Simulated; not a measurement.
Reactions of Ge₃H₁₀Si, SMILES `[GeH3][SiH2][GeH2][GeH3]`.

Program: an electronic-structure code. Geometries: PBE0-D4/def2-TZVP. ΔE: electronic, gas phase. CCSD(T)/CBS adds triple-zeta CCSD(T) − MP2 to the extrapolated MP2 energy (def2 sets, frozen cores). This one scheme is used for every species. DFT in def2-TZVPP. For Ga, Ge outer-core shells are correlated without core-valence functions, which leaves a few kJ/mol of doubt a bond. Scalar relativity is left out up to krypton. Each species was taken in one conformer, which may not be the lowest.

```tsv
reaction	CCSD(T)/CBS(def2) (kJ/mol)
`[GeH3][SiH2][GeH2][GeH3]` + `[GeH3][SiH2][GeH2][SiH2][GeH3]` → `[GeH3][SiH2][GeH3]` + `[GeH3][SiH2][GeH2][SiH2][GeH2][GeH3]`	-2
`[GeH3][SiH2][GeH2][GeH3]` + CH₃OH → `CO[SiH2][GeH3]` + `[GeH3][GeH3]`	-49
`[GeH3][SiH2][GeH2][GeH3]` + `N[SiH2][SiH3]` → `[SiH3][SiH2][NH][GeH3]` + `[GeH3][SiH2][GeH3]`	30
`[GeH3][SiH2][GeH2][GeH3]` + `C[SiH](O)[GaH2]` → `C[SiH]([GaH2])[GeH2][GeH3]` + `O[SiH2][GeH3]`	-2
`[GeH3][SiH2][GeH2][GeH3]` + `[SiH3][GeH2][GeH2][SiH2][SiH2][GeH3]` → `[GeH3][SiH2][SiH2][SiH2][GeH2][GeH3]` + `[SiH3][GeH2][GeH2][GeH3]`	?
`[GeH3][SiH2][GeH2][GeH3]` + `[SiH3][SiH2][GeH3]` → `[GeH3][SiH2][GeH2][SiH2][GeH2][GeH3]` + SiH₄	-29
`[GeH3][SiH2][GeH2][GeH3]` + `[OH][GeH2][SiH3]` → `[SiH3][GeH2][GeH2][GeH3]` + `O[SiH2][GeH3]`	-79
`[GeH3][SiH2][GeH2][GeH3]` + `C#C[SiH3]` → `[GeH3][SiH2][GeH3]` + `[SiH3]C#[C][GeH3]`	?
`[GeH3][SiH2][GeH2][GeH3]` + `C1N[SiH2]1` → `[GeH3][SiH]1CN1` + `[GeH3][SiH2][GeH3]`	?
`[GeH3][SiH2][GeH2][GeH3]` + `[SiH3][GeH2][GeH2][SiH2][GeH3]` → `[GeH3][SiH2][GeH2][SiH2][GeH3]` + `[SiH3][GeH2][GeH2][GeH3]`	0
```

(1) Fill in the missing values. (Estimate.)

Largest T1 diagnostic: 0.013, for `C#C[SiH3]`.

Results:

(1) Computed: `[GeH3][SiH2][GeH2][GeH3]` + `[SiH3][GeH2][GeH2][SiH2][SiH2][GeH3]` → `[GeH3][SiH2][SiH2][SiH2][GeH2][GeH3]` + `[SiH3][GeH2][GeH2][GeH3]`: +1.5 kJ/mol; `[GeH3][SiH2][GeH2][GeH3]` + `C#C[SiH3]` → `[GeH3][SiH2][GeH3]` + `[SiH3]C#[C][GeH3]`: +21.6 kJ/mol; `[GeH3][SiH2][GeH2][GeH3]` + `C1N[SiH2]1` → `[GeH3][SiH]1CN1` + `[GeH3][SiH2][GeH3]`: +18.9 kJ/mol.

Wall times of runs on species here (5 to 20 atoms): PBE0-D4/def2-TZVPP single point (23 runs), 0.45 to 8 s each on 2 to 6 threads, plus one NVIDIA H100 GPU for 8 of the runs; PBE0-D4/def2-TZVP vibrational analysis (16 runs), 9 s to 5.2 min each on 2 to 4 threads, plus one NVIDIA H100 GPU for 3 of the runs. They ran on various AMD EPYC, Arm Neoverse and Intel Xeon processors (where recorded). Some hosts and some GPUs were shared, and the program was a development build.
